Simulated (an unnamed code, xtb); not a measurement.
PBE against PBE0 for C2H8F2Si2 (SMILES F[SiH2]CC[SiH2]F), multiplicity 1. Each level is taken at its own relaxed geometries (xtb for GFN2-xTB; the unnamed code for the rest; where no basis is named, def2-TZVP; DFT functionals carry a dispersion term only where D3 is named).

The structure compared is the lowest at PBE0 among those that both levels reach and that pass the checks made (modes over 15 cm⁻¹, clear bonding, no singlet with degenerate open orbitals and, where defined, T1 under 0.022 for singlets or 0.03 for open shells and <S²> within 0.1 of the pure value). Its geometry at PBE:

```xyz
14

F      2.2275    -0.8333     1.4221
Si     1.7030     0.5784     0.8100
C      0.7616     0.2351    -0.7767
C     -0.4010    -0.7792    -0.6857
Si    -1.9519    -0.2026     0.1996
F     -2.4601     1.1817    -0.4846
H      0.8582     1.2200     1.8613
H      2.9012     1.4246     0.5268
H      1.5083    -0.1137    -1.5112
H      0.4041     1.2070    -1.1611
H     -0.7166    -1.0813    -1.6996
H     -0.0703    -1.7104    -0.1920
H     -1.7230     0.0871     1.6467
H     -3.0411    -1.2133     0.0442
```
Charge 0, spin multiplicity 1.

| quantity | GFN2-xTB | PBE | PBE0 |
|---|---|---|---|
| FCC[SiH2][SiH2]F (C1) above F[SiH2]CC[SiH2]F (C2) (kcal/mol) | 45.9 | 45.2 | ? |
| mean C–C bond (Å) | 1.535 | 1.546 | ? |
| mean C–H bond (Å) | 1.093 | 1.104 | ? |
| mean C–Si bond (Å) | 1.897 | 1.877 | ? |
| mean F–Si bond (Å) | 1.616 | 1.626 | ? |
| mean Si–H bond (Å) | 1.456 | 1.494 | ? |
| highest mode (cm⁻¹) | 2986 | 2992 | ? |
| harmonic zero-point energy (kcal/mol) | 58.40 | 58.16 | ? |

Task: Estimate the withheld PBE0 values from the levels shown.

Result: 
- FCC[SiH2][SiH2]F (C1) above F[SiH2]CC[SiH2]F (C2) (kcal/mol), PBE0: 47.4
- mean C–C bond (Å), PBE0: 1.536
- mean C–H bond (Å), PBE0: 1.097
- mean C–Si bond (Å), PBE0: 1.864
- mean F–Si bond (Å), PBE0: 1.606
- mean Si–H bond (Å), PBE0: 1.484
- highest mode (cm⁻¹), PBE0: 3078
- harmonic zero-point energy (kcal/mol), PBE0: 60.06

PBE − PBE0: FCC[SiH2][SiH2]F (C1) above F[SiH2]CC[SiH2]F (C2) (kcal/mol) -2.3; mean C–C bond (Å) +0.009; mean C–H bond (Å) +0.007; mean C–Si bond (Å) +0.012; mean F–Si bond (Å) +0.020; mean Si–H bond (Å) +0.010; highest mode (cm⁻¹) -85; harmonic zero-point energy (kcal/mol) -1.90.

Energy differences are electronic, without zero-point terms. The ab initio and DFT runs are restricted. Only some starts were tried; other isomers or loose complexes may lie lower. Modes are matched by rank, not by symmetry. 

PBE0 is itself an approximate functional, so these are differences between two approximations. Differences are taken before rounding.
Bonds are judged by distance (1.2 times the sum of covalent radii, 1.32 for bridging hydrogen, 1.5 where pieces are held stiffly; atoms across a flat four-ring of two O, N, S or halogen bridges, and doubly bridged s-block atoms, are not joined).
